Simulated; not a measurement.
The numbers below are computed, except where a source is named.
Species: the fluorine ion F3+. Configuration: [He] 2s2 2p2. Code: a radial shooting solver on a logarithmic mesh with Libxc functionals. Model: scalar-relativistic Kohn-Sham, PBE, spin-polarised, spherical densities, finite nucleus; open shells are filled with parallel spins first; Fermi nuclear charge, rms radius 2.8976 fm.

Radial electron density D(r) = 4 pi r^2 rho(r):

r (bohr),D(r) (e/bohr),spin D(r)
0.01513,1.012,-0.000138
0.01848,1.419,-0.000140
0.02275,1.991,-0.0000722
0.02779,2.710,0.000160
0.03394,3.616,0.000769
0.04146,4.710,0.00218
0.05063,5.956,0.00524
0.06185,7.266,0.0115
0.07554,8.487,0.0240
0.09226,9.403,0.0478
0.1127,9.778,0.0914
0.1376,9.427,0.168
0.1681,8.329,0.294
0.2053,6.705,0.490
0.2528,4.954,0.787
0.3088,3.767,1.16
0.3771,3.411,1.60
0.4606,3.811,2.02
0.5626,4.470,2.29
0.6872,4.745,2.28
0.8394,4.247,1.94
1.025,3.093,1.38
1.252,1.778,0.786
1.529,0.7809,0.349
1.868,0.2510,0.116
2.282,0.05543,0.0273
2.787,0.007756,0.00416

D(r) has 2 maxima, at r = 0.114, 0.671 bohr, and minima at 0.371 bohr, inside which lie 2.18 electrons.

Run time: the calculation behind this needed 0.09 s of wall time on one thread (processor not recorded).
